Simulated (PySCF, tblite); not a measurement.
One entry of a table of gas-phase calculations, keyed by method. Lists by class give the value and the number of equivalent atoms.

```json
{
 "name": "pivaloyl fluoride",
 "formula": "C5H9FO",
 "smiles": "CC(C)(C)C(=O)F",
 "inchi": "InChI=1S/C5H9FO/c1-5(2,3)4(6)7/h1-3H3",
 "charge": 0,
 "multiplicity": 1,
 "geometry_level": "GFN2-xTB",
 "atoms_angstrom": [
  ["C", 0.134, 1.302, -0.805],
  ["C", -0.057, 0.04, 0.035],
  ["C", -0.438, -1.152, -0.855],
  ["C", 1.216, -0.282, 0.829],
  ["C", -1.177, 0.273, 1.012],
  ["O", -1.858, 1.221, 1.178],
  ["F", -1.386, -0.828, 1.8],
  ["H", 0.389, 2.147, -0.171],
  ["H", 0.933, 1.151, -1.525],
  ["H", -0.78, 1.545, -1.341],
  ["H", 0.368, -1.351, -1.557],
  ["H", -1.343, -0.936, -1.418],
  ["H", -0.606, -2.043, -0.255],
  ["H", 1.477, 0.547, 1.484],
  ["H", 1.079, -1.174, 1.435],
  ["H", 2.042, -0.452, 0.142]
 ],
 "electronic_structure_code": "PySCF",
 "results": {
  "GFN2-xTB geometry": {
   "point_group": "Cs",
   "rotational_constants_GHz": [3.313, 2.384, 1.992]
  },
  "PBE0/pcSseg-1 ground state and GIAO shieldings, non-relativistic": {
   "dipole_D": 3.13,
   "homo_eV": -8.73,
   "lumo_eV": -0.3,
   "shift_vs_computed_TMS_C_by_class_ppm": [
    [177.6, 1],
    [40.3, 1],
    [28.1, 3]
   ],
   "shift_vs_computed_TMS_H_by_class_ppm": [
    [1.33, 9]
   ],
   "shielding_other_nuclei_by_class_ppm": [
    ["O", -112.9, 1],
    ["F", 144.9, 1]
   ],
   "charges_hirshfeld_e_by_atom": [-0.12, 0.02, -0.12, -0.12, 0.25, -0.22, -0.09, 0.04, 0.04, 0.04, 0.05, 0.04, 0.04, 0.04, 0.04, 0.05]
  },
  "GFN2-xTB harmonic vibrations, gas phase": {
   "strongest_ir_bands_cm-1_km_per_mol_modes": [
    [883.4, 42.8, 1],
    [990.5, 274.7, 1],
    [1867.6, 424.1, 1],
    [3047.7, 62.9, 2],
    [3049.8, 48.5, 1],
    [3053.7, 26.4, 1]
   ],
   "zpe_kcal_per_mol": 82.4
  }
 }
}
```

The rotational constants make it an asymmetric top with κ = (2B − A − C)/(A − C) = -0.41, nearer the prolate limit (−1). A dipole of 3.13 D is allowed in Cs, and pure rotational transitions are dipole-allowed. In atomic units the dipole is 1.23 e·bohr (1 au = 2.5417 D).

Geometry: GFN2-xTB; no solvent or vibrations. NMR classes are plain means over equivalent atoms (diastereotopic ones count apart unless rotation or inversion swaps them), as if these changed places fast; in this geometry the members of some classes differ.

Shape of the structure used: `[CH3:1][C:2]([CH3:3])([CH3:4])[C:5](=[O:6])[F:7]`: C1–C2–C5–O6 0°.

Run time: one of the runs behind this, the PBE0/pcSseg-1 NMR shielding run (16 atoms in its input), took 23 s of wall time on one thread (processor not recorded).
